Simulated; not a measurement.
Species: In15N15H36 rod of 6 cages, charge 0, multiplicity 1, gas phase. Level: PBE-D3(BJ)/def2-SVP. def2 core potentials replace the inner electrons of In. 1 Ha = 27.2114 eV.

```
state (all at the geometry of the parent)  total energy (Ha)
-----------------------------------------  -----------------
parent, N electrons                              -3693.80267
N − 1 electrons                                  -3693.56763
N + 1 electrons                                  -3693.86535
```

The Kohn–Sham HOMO–LUMO gap of the parent is 1.57 eV, and the atom farthest from the centroid lies 8.4 Å from it.

**Question.** Work out the vertical ionisation energy, the vertical electron affinity and the fundamental gap. Read what the fundamental gap exceeds the Kohn–Sham gap by as a charging energy e²/C, and give C and the radius of a conducting sphere of that capacitance.

**Answer.** IE = E(N − 1) − E(N) = 0.23504 Ha = 6.40 eV. EA = E(N) − E(N + 1) = 0.06268 Ha = 1.71 eV. Both are measured against an electron at rest far away. Fundamental gap IE − EA = 4.69 eV. The basis has no diffuse functions, which puts the anion too high, so the affinity is too small and the gap too large. Charging energy U = 4.69 − 1.57 = 3.12 eV. C = e²/U = 0.1602 aF·eV / 3.12 eV = 0.051 aF. A sphere has C = 4πε₀R, so R = 14.40 eV·Å / U = 4.6 Å, against 8.4 Å to the farthest nucleus. The reading is a model: it holds as far as a semilocal functional adds the electron as a classical charge, and a dielectric around the species lowers U.
